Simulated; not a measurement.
The dubnium ion Db14+, configuration [Rn] 5f5. All-electron calculation, Dirac Kohn-Sham, AM05, spin-unpolarised, spherical densities, finite nucleus; open shells fill j = l - 1/2 first; Fermi nuclear charge, rms radius 5.96 fm (estimated from 0.836 A^(1/3) + 0.57 fm). Program: a radial shooting solver on a logarithmic mesh with Libxc functionals.

Normalised radial functions P(r) = r R(r) (large component), r in bohr:

```
   r/bohr * 5p3/2, o 5d5/2, + 5f7/2 (the largest magnitude, 1.58, reaches the edge; | marks zero, & curves that meet)
0.0008425                             &
 0.001115                             &
 0.001487                             &
 0.001967                             &
 0.002624                             &*
 0.003472                             &*
 0.004593                             &*
 0.006127                             & *
 0.008106                             &  *
  0.01081                             &   *
  0.01431                             +o    *
  0.01908                             + o     *
  0.02525                             +  o    *
   0.0334                             +    o  *
  0.04455                             |+  *  o
  0.05895                          *  | +       o
  0.07862                   *         |   +      o
    0.104                  *          |      &
   0.1387                          * o|          +
   0.1836                  o          |         *  +
   0.2429               o             |         +     *
    0.324                        o    | + *
   0.4286            *     +          |            o
   0.5717  *      +                   |                       o
   0.7564       + *                   |                     o
    1.009              +      *       |          o
    1.335                      +    * |   o
    1.766                           + *o
    2.356                             &
    3.117                             &
```

5p3/2: eigenvalue -607.79 eV, 3 radial nodes at r = 0.0530, 0.149, 0.343 bohr, <r> = 0.599 bohr, 90 % of the charge inside 0.847 bohr. 5d5/2: eigenvalue -452.64 eV, 2 radial nodes at r = 0.133, 0.351 bohr, <r> = 0.658 bohr, 90 % of the charge inside 0.944 bohr. 5f7/2 (empty): eigenvalue -289.91 eV, 1 radial node at r = 0.337 bohr, <r> = 0.760 bohr, 90 % of the charge inside 1.12 bohr.

Run time: the calculation behind this took 0.17 s of wall time on one thread (processor not recorded).
